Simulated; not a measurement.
Species: Nd4+. Configuration: [Xe] 4f2 (the NIST ground configuration).

Method: scalar-relativistic Kohn-Sham, PBE, spin-polarised, spherical densities, point nucleus; open shells are filled with parallel spins first (spin-orbit coupling, left out, can overturn this in heavy ions); computed with a radial shooting solver on a logarithmic mesh with Libxc functionals.

Energy parts (hartree):
part                       energy
total                  -9621.1053
kinetic                10241.0306
electron-nucleus      -23264.2041
Hartree                 3622.4573
exchange-correlation    -220.3892

Orbitals (lengths in bohr, moments of r in powers of bohr; r(90%) holds 90 % of the orbital's charge):
| orbital | occ. | eigenvalue (hartree) | r(90%) | <r^4> | <r^2> |
|---|---|---|---|---|---|
| 1s down | 1 | -1596.911 | 0.0426 | 1.526e-06 | 0.0007598 |
| 1s up | 1 | -1596.911 | 0.0426 | 1.526e-06 | 0.0007598 |
| 2s up | 1 | -259.8900 | 0.156 | 0.0002488 | 0.01203 |
| 2s down | 1 | -259.8898 | 0.156 | 0.0002488 | 0.01203 |
| 2p up | 3 | -232.5081 | 0.145 | 0.0001833 | 0.009626 |
| 2p down | 3 | -232.5079 | 0.145 | 0.0001833 | 0.009626 |
| 3s up | 1 | -57.95362 | 0.391 | 0.009931 | 0.08106 |
| 3s down | 1 | -57.92873 | 0.391 | 0.009918 | 0.08101 |
| 3p up | 3 | -49.32019 | 0.396 | 0.01038 | 0.08112 |
| 3p down | 3 | -49.29544 | 0.396 | 0.01036 | 0.08106 |
| 3d up | 5 | -37.34215 | 0.378 | 0.008495 | 0.06886 |
| 3d down | 5 | -37.32299 | 0.377 | 0.008475 | 0.06879 |
| 4s up | 1 | -13.07622 | 0.868 | 0.2467 | 0.4125 |
| 4s down | 1 | -13.01085 | 0.868 | 0.2466 | 0.4124 |
| 4p up | 3 | -10.23419 | 0.928 | 0.3209 | 0.4642 |
| 4p down | 3 | -10.16879 | 0.928 | 0.3210 | 0.4642 |
| 4d up | 5 | -6.18992 | 1.04 | 0.5106 | 0.5630 |
| 4d down | 5 | -6.12484 | 1.05 | 0.5127 | 0.5637 |
| 5s up | 1 | -3.06741 | 1.99 | 6.784 | 2.175 |
| 5s down | 1 | -3.03304 | 2.00 | 6.931 | 2.198 |
| 5p up | 3 | -2.31125 | 2.26 | 11.31 | 2.781 |
| 5p down | 3 | -2.28536 | 2.28 | 11.60 | 2.815 |
| 4f up | 2 | -1.85566 | 1.49 | 2.225 | 1.001 |
| 4f down | 0 | -1.79632 | 1.51 | 2.369 | 1.026 |
| 5d up | 0 | -1.33651 | 3.01 | 34.40 | 4.747 |
| 5d down | 0 | -1.32305 | 3.03 | 35.47 | 4.821 |
| 6s up | 0 | -1.11746 | 4.18 | 135.1 | 9.919 |
| 6s down | 0 | -1.11057 | 4.20 | 137.7 | 10.01 |

The highest occupied level is 4f up at -50.495 eV. Spin moment in Bohr magnetons: 2. Summed over all electrons, <r^2> = 33.83 bohr^2, which gives a Langevin (diamagnetic) susceptibility term of -26.8 x 10^-6 cm^3/mol. The density falls to 0.001 e/bohr^3 at r = 3.23 bohr.

Cost: the calculation behind this took 0.57 s of wall time on one thread (processor not recorded).
